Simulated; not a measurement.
`[F][GeH]([F])[F]` + ethanol → `CC[O][GeH]([F])[F]` + H–F at 500 K and 1 bar (ligand exchange at a Ge–F bond).

Isolated molecules relaxed with PBE0-D4/def2-TZVP; ΔE leaves out vibrations. CCSD(T)/CBS is the MP2 limit (def2-TZVPP, def2-QZVPP) plus CCSD(T) − MP2 in def2-TZVPP, frozen cores. This one scheme is used for every species. For Ge outer-core shells are correlated without core-valence functions, which leaves a few kJ/mol of doubt a bond. Scalar relativity is left out up to krypton. One conformer a species, not always the lowest.

```csv
species,CCSD(T)/CBS energy (Eh),H − E (kJ/mol),S (J/(mol·K))
`[F][GeH]([F])[F]`,-2376.20168,71.3,335.7
`CCO`,-154.88256,240.4,310.3
`CC[O][GeH]([F])[F]`,-2430.68207,272.0,464.1
H–F,-100.39570,39.4,188.7
```

H − E and S are ideal-gas, rigid-rotor, harmonic terms from PBE0-D4/def2-TZVP, for one conformer and one mirror image of each species. 1 Eh = 2625.50 kJ/mol, R = 8.31446 J/(mol·K).

Q: By hand: ΔE, ΔH, ΔS and ΔG.

A: ΔE = (-2430.68207) + (-100.39570) − (-2376.20168) − (-154.88256) = 0.00647 Eh = 17.0 kJ/mol. Δ(H − E) = 272.0 + 39.4 − 71.3 − 240.4 = -0.3, so ΔH = 16.7 kJ/mol. ΔS = 464.1 + 188.7 − 335.7 − 310.3 = 6.8 J/(mol·K). ΔG = 16.7 − 500 × (6.8)/1000 = 13.3 kJ/mol.

Q: By hand: the equilibrium constant, and the temperature at which ΔG would vanish if ΔH and ΔS stayed fixed.

A: log₁₀ K = −ΔG/(RT ln 10) = -1.4. ΔG = 0 at ΔH/ΔS = 2456 K, though so small a ΔS makes that figure unsure.

The number of gas molecules stays the same, so ΔS is small and ΔH decides. A doubt of 5 kJ/mol in ΔE shifts log₁₀ K by 0.5 here. Other conformers and mirror images would add mixing entropy, several J/(mol·K) or more a flexible species. Modes under 60 cm⁻¹, often nearly free rotors, make the harmonic entropy too high. These are equilibria of isolated gas molecules and say nothing of rates. Largest T1 diagnostic: 0.012 (customary marks: 0.02 for closed shells, 0.045 for open ones).

Wall-clock times of runs on species here (2 to 12 atoms): CCSD(T)/def2-QZVPP single point, 0.75 s on 2 threads; PBE0-D4/def2-TZVP relaxation (4 runs), 0.76 to 35 s each on 2 threads, plus one NVIDIA H100 GPU for one of the runs; CCSD(T)/def2-TZVPP single point (4 runs), 0.25 to 30 s each on 2 threads, plus one NVIDIA H100 GPU for 2 of the runs; PBE0-D4/def2-TZVP vibrational analysis (4 runs), 1.2 s to 2.6 min each on 2 threads, plus one NVIDIA H100 GPU for one of the runs. The processor was AMD EPYC 7R13 (where recorded). Some hosts and some GPUs were shared, and the program was a development build.
